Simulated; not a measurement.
At21+, configuration [Kr] 4d10 4f14 5s2 5p2.

Method: scalar-relativistic Kohn-Sham, exchange-only LDA, spin-polarised, spherical densities, point nucleus; open shells are filled with parallel spins first (spin-orbit coupling, left out, can overturn this in heavy ions); computed with a radial shooting solver on a logarithmic mesh with Libxc functionals.

Energy parts (hartree):
| part | energy |
|---|---|
| total | -22680.3931 |
| kinetic | 25951.1866 |
| electron-nucleus | -55690.9358 |
| Hartree | 7431.9623 |
| exchange | -372.6062 |

Orbitals (lengths in bohr, moments of r in powers of bohr):
1s up: occ. 1; eigenvalue (hartree) -3541.910; <1/r> 107.3; <r> 0.01529
1s down: occ. 1; eigenvalue (hartree) -3541.890; <1/r> 107.3; <r> 0.01529
2s up: occ. 1; eigenvalue (hartree) -657.2816; <1/r> 25.23; <r> 0.06430
2s down: occ. 1; eigenvalue (hartree) -657.2699; <1/r> 25.23; <r> 0.06430
2p up: occ. 3; eigenvalue (hartree) -561.8460; <1/r> 21.86; <r> 0.05883
2p down: occ. 3; eigenvalue (hartree) -561.8301; <1/r> 21.86; <r> 0.05883
3s up: occ. 1; eigenvalue (hartree) -173.9357; <1/r> 9.347; <r> 0.1659
3s down: occ. 1; eigenvalue (hartree) -173.9226; <1/r> 9.347; <r> 0.1659
3p up: occ. 3; eigenvalue (hartree) -146.8623; <1/r> 8.378; <r> 0.1684
3p down: occ. 3; eigenvalue (hartree) -146.8480; <1/r> 8.378; <r> 0.1684
3d up: occ. 5; eigenvalue (hartree) -120.5714; <1/r> 7.842; <r> 0.1526
3d down: occ. 5; eigenvalue (hartree) -120.5576; <1/r> 7.842; <r> 0.1526
4s up: occ. 1; eigenvalue (hartree) -54.36222; <1/r> 4.063; <r> 0.3618
4s down: occ. 1; eigenvalue (hartree) -54.33849; <1/r> 4.064; <r> 0.3617
4p up: occ. 3; eigenvalue (hartree) -45.44484; <1/r> 3.637; <r> 0.3861
4p down: occ. 3; eigenvalue (hartree) -45.41769; <1/r> 3.639; <r> 0.3859
4d up: occ. 5; eigenvalue (hartree) -35.54481; <1/r> 3.292; <r> 0.4016
4d down: occ. 5; eigenvalue (hartree) -35.51255; <1/r> 3.295; <r> 0.4011
4f up: occ. 7; eigenvalue (hartree) -24.69994; <1/r> 2.951; <r> 0.4042
4f down: occ. 7; eigenvalue (hartree) -24.66218; <1/r> 2.957; <r> 0.4030
5s up: occ. 1; eigenvalue (hartree) -23.17409; <1/r> 1.908; <r> 0.7300
5s down: occ. 1; eigenvalue (hartree) -23.00960; <1/r> 1.916; <r> 0.7282
5p up: occ. 2; eigenvalue (hartree) -20.16284; <1/r> 1.723; <r> 0.7923
5p down: occ. 0; eigenvalue (hartree) -19.98365; <1/r> 1.727; <r> 0.7910
5d up: occ. 0; eigenvalue (hartree) -16.59036; <1/r> 1.535; <r> 0.8703
5d down: occ. 0; eigenvalue (hartree) -16.40639; <1/r> 1.536; <r> 0.8704
6s up: occ. 0; eigenvalue (hartree) -12.96299; <1/r> 1.116; <r> 1.247
6s down: occ. 0; eigenvalue (hartree) -12.84367; <1/r> 1.107; <r> 1.254

The highest occupied level is 5p up at -548.66 eV. Spin moment in Bohr magnetons: 2.

The calculation behind this took 0.3 s of wall time on one thread (processor not recorded).
